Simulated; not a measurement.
The structure below was handed to an optimiser as a first guess. Si(Me)3(OH), multiplicity 3.

```xyz
15

C     -0.2241     1.2651    -1.2903
Si    -0.1909     0.0849     0.2238
C     -0.9685    -1.6242    -0.1731
C      1.6555    -0.0964     0.7819
O     -1.0919     0.6569     1.3897
H      0.3031     0.8407    -2.1544
H      0.1762     2.2338    -1.0592
H     -1.2933     1.4148    -1.6074
H     -0.9595    -2.2388     0.6890
H     -0.4332    -2.1125    -0.9671
H     -2.0402    -1.4699    -0.4728
H      2.2232    -0.5669     0.0475
H      2.0907     0.8307     1.0881
H      1.6736    -0.7496     1.6667
H     -0.9207     1.5315     1.8378
```
Charge 0, spin multiplicity 3.

Does this structure survive relaxation with PBE0/def2-TZVP, unrestricted as run, and what comes out?

After 26 energy evaluations the energy has fallen by 49.9 kcal/mol and it ends as separated C3H9OSi + H (closest contact H7···H15 3.4 Å), SMILES C[Si](C)(C)[O].[H]. Against the intended bonding: No longer counted as bonds: O5–H15 (1.00 → 3.64 Å). The end point (C1): minimum of the loosely bound pieces.

Final geometry:
```xyz
15

C     -0.3845     1.1293    -1.1959
Si    -0.2841    -0.1345     0.1759
C     -0.8903    -1.7989    -0.4167
C      1.4527    -0.2452     0.8876
O     -1.1319     0.3696     1.5188
H      0.2157     0.8183    -2.0559
H     -0.0213     2.1019    -0.8565
H     -1.4149     1.2540    -1.5382
H     -0.8236    -2.5438     0.3793
H     -0.2972    -2.1489    -1.2665
H     -1.9328    -1.7428    -0.7404
H      2.1286    -0.5751     0.0925
H      1.7919     0.7253     1.2526
H      1.4989    -0.9658     1.7052
H      0.0929     3.7568     2.0584
```

At this level the state lies 118.0 kcal/mol above the end found at multiplicity 1. At the end point <S²> = 2.00. Which piece holds the spin is not read from the run. Distances between the pieces and their soft modes are only loosely converged. Bonds are judged by distance (1.2 times the sum of covalent radii, 1.32 for bridging hydrogen, 1.5 where pieces are held stiffly; atoms across a flat four-ring of two O, N, S or halogen bridges, and doubly bridged s-block atoms, are not joined).
